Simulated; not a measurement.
C3H3, charge +1, singlet, geometry from GFN2-xTB (a state made from the parent by changing its charge); the program with CCSD(T)/6-31G*.

The input:
Input:
```yaml
crystal:
  periodic: [false, false, false]
  atoms:
    - {symbol: C, position_ang: [1.25797872, 0.12602999, 0.41916556]}
    - {symbol: C, position_ang: [0.09546177, 0.00580433, 0.03329170]}
    - {symbol: C, position_ang: [-1.16600528, -0.11676867, -0.38853805]}
    - {symbol: H, position_ang: [2.26494815, 0.24117708, 0.74906539]}
    - {symbol: H, position_ang: [-1.66396864, 0.70751037, -0.89936708]}
    - {symbol: H, position_ang: [-1.72559073, -1.03908139, -0.23321361]}
basis:
  gaussian:
    orbitals: 6-31G*
total_charge: 1
magnetization: {spin_polarized: false}
correlation: {method: ccsd_t, diis_vectors: 4}
```

Task: Predict the main parts of the log of this run.

Result: 
```
Functional definition: HF
528 factors; integrals over basis functions are off by at most 8.8e-4 eV
mean field evaluation 1: about -3125.7754 eV, gradient 2.7e1 eV
mean field evaluation 2: about -3125.7887 eV, gradient 2.7e1 eV
mean field evaluation 4: about -3127.9091 eV, gradient 3.5e0 eV
mean field evaluation 8: about -3127.9562 eV, gradient 2.3e-1 eV
mean field evaluation 16: about -3127.9407 eV, gradient 1.2e0 eV
mean field evaluation 32: about -3121.1939 eV, gradient 1.5e-4 eV
mean field -3127.95725319 eV, -114.9503088492 hartree, gradient 7.1e-6 eV, S^2 0.000000; 0 other end points of the search recorded, 0 dependent functions left out; unrestricted orbitals would lower it
3 core orbitals not correlated
reference -3127.95725319 eV, -114.9503088492 hartree; 7, 7 occupied and 41, 41 virtual orbitals, 528 factors
second order -9.41905493 eV of doubles, -0.00000000 eV of singles
cycle   1  -9.65519489 eV  change   -2.4e-1 eV  update   1.0e-1
cycle   2  -10.04577418 eV  change   -3.9e-1 eV  update   3.3e-2
cycle   3  -10.14691422 eV  change   -1.0e-1 eV  update   1.8e-2
cycle   4  -10.14617586 eV  change    7.4e-4 eV  update   4.8e-3
cycle   5  -10.14488461 eV  change    1.3e-3 eV  update   1.7e-3
cycle   6  -10.14416564 eV  change    7.2e-4 eV  update   5.5e-4
cycle   7  -10.14417759 eV  change   -1.2e-5 eV  update   3.2e-4
cycle   8  -10.14424239 eV  change   -6.5e-5 eV  update   1.4e-4
cycle   9  -10.14435823 eV  change   -1.2e-4 eV  update   7.4e-5
cycle  10  -10.14439895 eV  change   -4.1e-5 eV  update   2.7e-5
cycle  11  -10.14441201 eV  change   -1.3e-5 eV  update   9.2e-6
cycle  12  -10.14441838 eV  change   -6.4e-6 eV  update   5.1e-6
perturbative correction -0.49996724 eV, -0.0183734572 hartree
Total energy: -3138.60163881 eV, -115.3414828056 hartree
```
